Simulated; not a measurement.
Basis sets compared for Cu(NH3)(SeMe) (CH6CuNSe). The state is a singlet with charge 0. Geometry PBE-D4/def2-SVP. The program on 4 threads of Arm Neoverse V1 on a shared host; times are rough, and most runs start from earlier orbitals.

```xyz
10

Cu    0.7604   -0.4386    0.3183
N     0.4326   -2.0124    1.4407
H    -0.0390   -2.7753    0.9314
H    -0.1535   -1.8014    2.2629
H     1.3145   -2.4052    1.8041
Se    1.2268    1.3484   -0.9551
C    -0.6267    1.9251   -1.3802
H    -1.1773    1.1422   -1.9351
H    -0.5505    2.8241   -2.0222
H    -1.1874    2.1932   -0.4648
```

Binding counts from free atoms (Cu doublet, N quartet, H doublet, Se triplet, C triplet) in the same basis, without a counterpoise term.

```json
{"level": "PBE-D4/def2-SVP", "functions": "121", "energy (Eh)": "-4137.2707", "HOMO (eV)": "-3.37", "LUMO (eV)": "-1.23", "binding per atom (eV)": "3.42", "wall time": "1.4 s"}
{"level": "PBE-D4/def2-TZVP (with forces)", "functions": "191", "energy (Eh)": "-4137.9330", "HOMO (eV)": "-3.80", "LUMO (eV)": "-1.55", "binding per atom (eV)": "3.37", "wall time": "3.1 s"}
{"level": "r2SCAN-D4/def2-TZVP", "functions": "191", "energy (Eh)": "-4138.5748", "HOMO (eV)": "-3.96", "LUMO (eV)": "-0.99", "binding per atom (eV)": "3.31", "wall time": "5.5 s"}
{"level": "PBE0-D4/def2-SVP", "functions": "121", "energy (Eh)": "-4137.3656", "HOMO (eV)": "-4.50", "LUMO (eV)": "-0.48", "binding per atom (eV)": "3.33", "wall time": "2.2 s"}
{"level": "PBE0-D4/def2-TZVP", "functions": "191", "energy (Eh)": "-4138.0134", "HOMO (eV)": "-4.83", "LUMO (eV)": "-0.79", "binding per atom (eV)": "3.29", "wall time": "4.3 s"}
```

Question: Estimate the rows for PBE-D4/def2-TZVPD, r2SCAN-D4/def2-TZVPD, PBE0-D4/def2-TZVPD.

Answer: 
```
               level  functions  energy (Eh)  HOMO (eV)  LUMO (eV)  binding per atom (eV)  wall time
   PBE-D4/def2-TZVPD        233   -4137.9362      -3.92      -1.80                   3.38      3.6 s
r2SCAN-D4/def2-TZVPD        233   -4138.5773      -4.06      -1.23                   3.32        8 s
  PBE0-D4/def2-TZVPD        233   -4138.0159      -4.93      -1.11                   3.29        6 s
```
